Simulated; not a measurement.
Reactions of `[O]=[Ta]([OH])([F])[Cl]`.

Calculated with an electronic-structure code (gas phase, PBE0-D4/def2-TZVP geometries, no zero-point term in ΔE). CCSD(T)/CBS adds triple-zeta CCSD(T) − MP2 to the extrapolated MP2 energy (def2 sets, frozen cores). This one scheme is used for every species. Functionals use def2-TZVPP. Elements past krypton have def2 core potentials. For Br, Cd, Ta outer-core shells are correlated without core-valence functions, which leaves a few kJ/mol of doubt a bond. Scalar relativity is left out up to krypton. Each species was taken in one conformer, which may not be the lowest.

| reaction | MP2/CBS(def2) (kJ/mol) | ωB97M-V (kJ/mol) | CCSD/CBS(def2) (kJ/mol) | HF/CBS(def2) (kJ/mol) |
| --- | --- | --- | --- | --- |
| `[O]=[Ta]([OH])([F])[Cl]` + `[OH][Cd][Br]` → `[O]=[Ta]([OH])([OH])[Cl]` + `[F][Cd][Br]` | 13 | 10 | 7 | -1 |
| `[O]=[Ta]([OH])([F])[Cl]` + H₂O → `[O]=[Ta]([OH])([OH])[Cl]` + H–F | 35 | 43 | 39 | 46 |
| `[O]=[Ta]([OH])([F])[Cl]` + HCl → `[O]=[Ta]([OH])([Cl])[Cl]` + H–F | -8 | 15 | 7 | 18 |
| `[O]=[Ta]([OH])([F])[Cl]` + `N[Si]1(F)CO1` → `[NH2][Ta](=[O])([OH])[F]` + `F[Si]1(Cl)CO1` | 36 | 31 | 32 | 44 |
| `[O]=[Ta]([OH])([F])[Cl]` + H₂O → `[O]=[Ta]([OH])([OH])[F]` + HCl | 16 | 3 | 6 | 4 |
| `[O]=[Ta]([OH])([F])[Cl]` + `C#[C][Al]([F])[Cl]` → `[O]=[Ta]([OH])([Cl])[Cl]` + `C#[C][Al]([F])[F]` | -26 | -7 | -15 | -9 |
| `[O]=[Ta]([OH])([F])[Cl]` + NH₃ → `[NH2][Ta](=[O])([OH])[F]` + HCl | 58 | 51 | 48 | 56 |
| `[O]=[Ta]([OH])([F])[Cl]` + H–F → `[O]=[Ta]([OH])([F])[F]` + HCl | -9 | -30 | -22 | -31 |
| `[O]=[Ta]([OH])([F])[Cl]` + `FCN[SiH2]F` → `[O]=[Ta]([OH])([F])[F]` + `FCN[SiH2]Cl` | 30 | 17 | 24 | 28 |

Q: Give the CCSD(T)/CBS values in the same order. (Best estimate.)

A: the program gave: 10, 38, 3, 31, 8, -17, 50, -19, 25 kJ/mol.

Largest T1 diagnostic: 0.020, for `[O]=[Ta]([OH])([F])[F]`.

Wall times of runs on species here (2 to 10 atoms): PBE0-D4/def2-TZVPP single point (18 runs), 0.15 to 11 s each on 2 to 4 threads; PBE0-D4/def2-TZVP vibrational analysis (17 runs), 0.8 s to 2.6 min each on 2 to 4 threads, plus one NVIDIA H100 GPU for one of the runs. They ran on various AMD EPYC, Arm Neoverse and Intel Xeon processors (where recorded). Some hosts and some GPUs were shared, and the program was a development build.
